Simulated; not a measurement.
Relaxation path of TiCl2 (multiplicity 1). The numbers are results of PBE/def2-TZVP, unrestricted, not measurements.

```xyz
3

Ti     0.0339     0.0252    -0.4668
Cl     2.4845    -0.0406     0.2077
Cl    -2.5184     0.0154     0.2590
```
Charge 0, spin multiplicity 1.

Energy above the end point at the optimiser's evaluations (trial steps that it rejected included):

(evaluation, kcal/mol): (1, 29.19); (2, 7.21); (3, 0.64); (4, 0.13); (5, 0.11); (6, 0.04); (7, 0.01); (8, 0.00); (9, 0.00)

Distances along the way (Å):

```tsv
evaluation	Ti1–Cl3	Ti1–Cl2
1	2.65	2.54
2	2.43	2.33
4	2.23	2.22
5	2.22	2.22
7	2.22	2.22
9	2.22	2.22
```

Outcome: the intended bonds are there, in a shape that is bent, 144°; minimum (C2v). With <S²> = 1.00, this M_S = 0 solution mixes singlet and triplet and is not a pure singlet. At this level the state lies 7.64 kcal/mol above the end found at multiplicity 3.
